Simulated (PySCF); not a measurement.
Predicted microwave data (PySCF 2.14.0, PBE0-D3(BJ)/def2-SVP geometry optimisation, gas phase) for one isomer of C10H13B:

* Rotational constants: A = 1850, B = 786.8, C = 623.5 MHz
* Dipole components: |μa| = 0.40 D, |μb| = 0.25 D, |μc| = 0.01 D
* Inertial defect: -105.03 u·Å²
* κ: -0.73

Question: Which structure is it? (One computed conformer of each.)
A. `CB(C)C1=C[C@H]2C=C[C@@H]1C=C2`
B. `[CH2:1]=[CH:2][C:3]1=[C:4]([CH2:5][CH3:6])[CH:7]=[CH:8][CH:9]=[CH:10][BH:11]1` with C1–C2–C3–C4 -152°, C3–C4–C5–C6 -92°
C. `[BH:1]1[CH2:2][CH2:3][CH2:4][C@H:5]1[c:6]1[cH:7][cH:8][cH:9][cH:10][cH:11]1` with C4–C5–C6–C7 -114°, C5–B1–C2–C3 11°, B1–C2–C3–C4 -30°, C2–C3–C4–C5 39°, C3–C4–C5–C6 -165°
D. `[CH3:1][B:2]([CH3:3])[C:4]1=[CH:5]/[CH:6]=[CH:7]\[CH:8]=[CH:9]/[CH:10]=[CH:11]\1` with C4–C5–C6–C7 -56°, C6–C7–C8–C9 54°, C8–C9–C10–C11 -55°, B2–C4–C11–C10 -121°

Answer: D. It is CB(C)C1=C/C=C\C=C/C=C\1, an asymmetric top, point group C1. The candidates at the same level (rigid rotor, commonest isotopes):

```csv
SMILES,A (MHz),B (MHz),C (MHz),μa (D),μb (D),μc (D),Δ (u·Å²),point group,rotor
C=CC1=C(CC)C=CC=CB1,1362,995.6,605.6,0.21,2.12,0.31,-44.05,C1,asymmetric top
CB(C)C1=C/C=C\C=C/C=C\1,1850,786.8,623.5,0.40,0.25,0.01,-105.03,C1,asymmetric top
B1CCC[C@H]1c1ccccc1,3054,605.8,578.2,0.68,0.09,0.34,-125.66,C1,near-prolate asymmetric top
CB(C)C1=C[C@H]2C=C[C@@H]1C=C2,2060,851.4,769.0,0.66,0.29,0.00,-181.76,Cs,asymmetric top
```

`B1CCC[C@H]1c1ccccc1` has A 65 % too high; `CB(C)C1=C[C@H]2C=C[C@@H]1C=C2` has C 23 % too high; `C=CC1=C(CC)C=CC=CB1` has B 27 % too high. No structure here is proved a minimum.

Time and hardware: 4 timed runs behind this (PBE0-D3(BJ)/def2-SVP geometry optimisation; inputs of 24 atoms) took 1.7 to 12 min of wall time each, on one thread of various Arm Neoverse and Intel Xeon processors (where recorded). Some hosts were shared, so the times are rough.
